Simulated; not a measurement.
Effect of the nuclear size on the protactinium ion Pa2+, [Rn] 5f2 6d1. All-electron calculation, Dirac Kohn-Sham, relativistic LDA (MacDonald-Vosko exchange, VWN5 correlation), spin-unpolarised, spherical densities, finite nucleus; open shells are shared between the two j in proportion to 2j + 1; Fermi nuclear charge, rms radius 5.6995 fm. Program: a radial shooting solver on a logarithmic mesh with Libxc functionals. The rms radius is varied about that value; shifts are against it.

rms radius (fm),total energy shift (eV),density at nucleus (e/bohr^3),1s1/2 shift (meV),2s1/2 shift (meV),6s1/2 shift (meV),6p1/2 shift (meV),7s1/2 (empty) shift (meV),6d5/2 shift (meV),7p1/2 (empty) shift (meV)
4.5653,-117,6.354e+06,-45100,-7520,-23.3,-0.501,-4.05,0.323,-0.264
5.5228,-19.0,5.721e+06,-7320,-1220,-3.77,-0.082,-0.657,0.052,-0.043
5.6995,0,5.623e+06,0.000,0.000,0.000,0.000,0.000,0.000,0.000
6.2239,57.9,5.356e+06,22300,3720,11.5,0.252,2.00,-0.160,0.131
6.5772,98.1,5.195e+06,37900,6310,19.5,0.429,3.39,-0.271,0.223

Slopes of the eigenvalues against <r^2> in GHz/fm^2, as finite differences over the two radii next to the reference (eigenvalue slopes, not the field-shift constants of lines): 1s1/2 871000, 2s1/2 145000, 6s1/2 449, 6p1/2 9.81, 7s1/2 (empty) 78.1, 6d5/2 -6.23, 7p1/2 (empty) 5.12.

Timing: 5 timed runs behind this needed 0.29 s of wall time each, on one thread (processor not recorded).
